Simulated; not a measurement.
One change: `C[CH2][Al]([CH3])[OH]` becomes `[BH2][Al]([CH3])[CH2]C`.

PBE0-D4/def2-TZVP geometries, multiplicity 1. Each molecule was computed in one conformer, which needn't be the lowest.

```json
{"property": "LUMO energy (B3LYP/def2-TZVPP) / eV", "`C[CH2][Al]([CH3])[OH]`": "-0.18"}
{"property": "LUMO energy (ωB97M-V/def2-TZVPP) / eV", "`C[CH2][Al]([CH3])[OH]`": "1.55"}
{"property": "size of the dipole moment (B3LYP/def2-TZVPP) / D", "`C[CH2][Al]([CH3])[OH]`": "1.31"}
{"property": "size of the dipole moment (PBE/def2-TZVPP) / D", "`C[CH2][Al]([CH3])[OH]`": "1.24"}
{"property": "HOMO energy (PBE/def2-TZVPP) / eV", "`C[CH2][Al]([CH3])[OH]`": "-5.96"}
{"property": "HOMO energy (PBE0/def2-TZVPP) / eV", "`C[CH2][Al]([CH3])[OH]`": "-7.24"}
```

Task: What does the change do to each property? (An estimate is asked.)

Result: Computed: 
```csv
property,`[BH2][Al]([CH3])[CH2]C`,shift
LUMO energy (B3LYP/def2-TZVPP) / eV,-2.26,-2.08
LUMO energy (ωB97M-V/def2-TZVPP) / eV,-0.16,-1.71
size of the dipole moment (B3LYP/def2-TZVPP) / D,0.53,-0.78
size of the dipole moment (PBE/def2-TZVPP) / D,0.65,-0.59
HOMO energy (PBE/def2-TZVPP) / eV,-5.69,0.27
HOMO energy (PBE0/def2-TZVPP) / eV,-6.85,0.39
```

With PBE0 the HOMO rises by 0.39 eV and the LUMO falls by 2.13 eV, so the gap narrows by about 2.52 eV. PBE moves the HOMO by 0.27 eV and ωB97M-V by 0.45 eV. Dipoles are sizes alone; their direction can turn.

B3LYP here is the variant with VWN-RPA as its local correlation; programs differ in this.

Positive LUMOs are unbound, so they and the gaps depend on the basis.

Wall times of runs on species here (14 to 15 atoms): PBE0-D4/def2-TZVPP single point (2 runs), 2.9 to 3.7 s each; B97M-V/def2-TZVPP single point, 4.7 s; wB97M-V/def2-TZVPP single point (2 runs), 9 to 16 s each; PBE0-D4/def2-TZVP relaxation (2 runs), 35 to 60 s each; PBE0-D4/def2-TZVP vibrational analysis, 2.3 min. They ran on 4 threads of Arm Neoverse V1 (where recorded). Some hosts were shared, so the times are rough. The program was a development build.
